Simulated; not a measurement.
All-electron atom: the thorium ion Th13+ in [Xe] 4f14 5d8 7d1 (not the ground configuration). Method: scalar-relativistic Kohn-Sham, BLYP, spin-polarised, spherical densities, point nucleus; open shells are filled with parallel spins first (spin-orbit coupling, left out, can overturn this in heavy ions); computed with a radial shooting solver on a logarithmic mesh with Libxc functionals.

Normalised radial functions P(r) = r R(r), r in bohr:

| r | 5d up | 7d up |
|---|---|---|
| 0.0005558 | 0.0000 | 0.0000 |
| 0.0007532 | 0.0000 | 0.0000 |
| 0.001021 | 0.0000 | 0.0000 |
| 0.001384 | 0.0001 | 0.0000 |
| 0.00189 | 0.0001 | 0.0001 |
| 0.002562 | 0.0003 | 0.0001 |
| 0.003472 | 0.0006 | 0.0003 |
| 0.004705 | 0.0014 | 0.0006 |
| 0.006377 | 0.0032 | 0.0013 |
| 0.008642 | 0.0070 | 0.0028 |
| 0.01171 | 0.0152 | 0.0060 |
| 0.01587 | 0.0318 | 0.0127 |
| 0.02169 | 0.0655 | 0.0260 |
| 0.02939 | 0.1252 | 0.0497 |
| 0.03983 | 0.2213 | 0.0878 |
| 0.05398 | 0.3499 | 0.1385 |
| 0.07316 | 0.4693 | 0.1848 |
| 0.09915 | 0.4791 | 0.1862 |
| 0.1344 | 0.2546 | 0.0931 |
| 0.1821 | -0.2122 | -0.0939 |
| 0.2488 | -0.6554 | -0.2581 |
| 0.3372 | -0.5912 | -0.1970 |
| 0.457 | 0.1061 | 0.1151 |
| 0.6193 | 0.9529 | 0.3826 |
| 0.8394 | 1.2598 | 0.2052 |
| 1.138 | 0.8898 | -0.3404 |
| 1.542 | 0.3498 | -0.4760 |
| 2.089 | 0.0676 | 0.2282 |
| 2.854 | 0.0049 | 0.7948 |
| 3.869 | 0.0001 | 0.4222 |
| 5.243 | 0.0000 | 0.0658 |
| 7.106 | 0.0000 | 0.0025 |

5d up: eigenvalue -292.48 eV, 2 radial nodes at r = 0.161, 0.441 bohr, <r> = 0.875 bohr, 90 % of the charge inside 1.25 bohr. 7d up: eigenvalue -96.348 eV, 4 radial nodes at r = 0.158, 0.415, 0.947, 1.93 bohr, <r> = 2.73 bohr, 90 % of the charge inside 3.74 bohr.

Timing: the calculation behind this took 0.44 s (wall time) on one thread (processor not recorded).
